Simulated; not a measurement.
Consider the ligand exchange at the Si–C bond: `C#CC[SiH2][GaH2]` + PH₃ → `P[SiH2][GaH2]` + `C#CC`.

Gas-phase electronic energies from the program, PBE0-D4/def2-TZVP geometries. CCSD(T)/CBS is the MP2 limit (def2-TZVPP, def2-QZVPP) plus CCSD(T) − MP2 in def2-TZVPP, frozen cores. This one scheme is used for every species. Functionals use def2-TZVPP. For Ga outer-core shells are correlated without core-valence functions, which leaves a few kJ/mol of doubt a bond. Scalar relativity is left out up to krypton. One conformer a species, not always the lowest.

```
           species  revPBE energy (Eh)
`C#CC[SiH2][GaH2]`         -2332.61197
               PH₃          -343.08779
   `P[SiH2][GaH2]`         -2559.04348
            `C#CC`          -116.66647
```

Q: Work out ΔE.

A: ΔE = (-2559.04348) + (-116.66647) − (-2332.61197) − (-343.08779) = -0.01019 Eh = -26.8 kJ/mol. CCSD(T)/CBS gives -9.7 kJ/mol.

Largest T1 diagnostic among the species: 0.014.

At CCSD(T), def2-SVP lies −3.9 kJ/mol from the extrapolated value and def2-TZVPP +3.6 kJ/mol. In def2-TZVPP, CCSD(T) changes the Hartree–Fock value by +27.0 kJ/mol (the triples alone add +4.8 kJ/mol) and MP2 changes it by +30.9 kJ/mol. Leaving LDA and LC-ωPBE aside and taking each functional with its dispersion term where it has one, the values, not all of them listed here, spread over 10.5 kJ/mol, from B2PLYP to ωB97M-V. LDA lies +23.6 kJ/mol from PBE without D4.

Wall times of runs on species here (4 to 12 atoms): PBE0-D4/def2-TZVPP single point (4 runs), 0.65 to 4.6 s each; PBE0-D4/def2-TZVP vibrational analysis (4 runs), 8.5 s to 2.4 min each. They ran on 2 to 4 threads of various AMD EPYC and Arm Neoverse processors (where recorded). Some hosts were shared, so the times are rough. The program was a development build.
